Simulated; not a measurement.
Ideal-gas functions of `S[SiH](Cl)[O][GaH2]` at 800 K and 1 bar, from a frequency run at PBE0-D4/def2-TZVP.

Molar mass 185.36 g/mol, point group C1 (symmetry number 1), electronic degeneracy 1, moments of inertia 237.91, 569.255, 710.407 u Å². Harmonic wavenumbers (cm⁻¹, unscaled): 31, 60, 78, 161, 198, 274, 315, 447, 521, 552, 564, 630, 715, 721, 806, 848, 1039, 2026, 2036, 2270, 2698.

Use S(trans) = R[1.5 ln M + 2.5 ln T − 1.1517]; rotational temperatures θ = 24.2544 K / I; S(rot) = R[ln(√π/σ · √(T³/θAθBθC)) + 1.5]; for each mode x = 1.438777 ν̃/T, S = R[x/(eˣ − 1) − ln(1 − e⁻ˣ)] and H = RT x/(eˣ − 1); 1 cm⁻¹ = 0.0119627 kJ/mol; R = 8.31446 J/(mol·K).

Task: By hand: the entropy, in J/(mol·K).

Result: Translation 194.5. Rotation: θ = 0.1019, 0.0426, 0.0341 K, giving 137.3. Vibration, mode by mode: 32.32, 26.83, 24.65, 18.65, 16.94, 14.28, 13.15, 10.35, 9.15, 8.71, 8.54, 7.71, 6.77, 6.71, 5.92, 5.57, 4.23, 1.03, 1.02, 0.72, 0.38, in all 223.6. Electronic 0.0. Sum 555.4 J/(mol·K).

Task: By hand: H − E and G − E in kJ/mol, counted from the electronic energy.

Result: Zero-point energy ½ × 16990 × 0.0119627 = 101.6; thermal vibration 76.6; translation, rotation and pV give 4 RT = 26.6. H − E = 204.8 kJ/mol, and G − E = 204.8 − 800 × 555.4/1000 = -239.5 kJ/mol.

Vibration gives 40 % of the entropy, 83.8 J/(mol·K) of it from the modes under 150 cm⁻¹: soft modes count most, and the harmonic formula is weakest for them. The sum counts one conformer and one mirror image; others add a mixing term.

Wall-clock times of runs on this molecule (9 atoms): PBE0-D4/def2-TZVP vibrational analysis, 2.6 min; PBE0-D4/def2-TZVP relaxation, 3 min. They ran on 4 threads of Arm Neoverse V2. The hosts were shared, and the program was a development build.
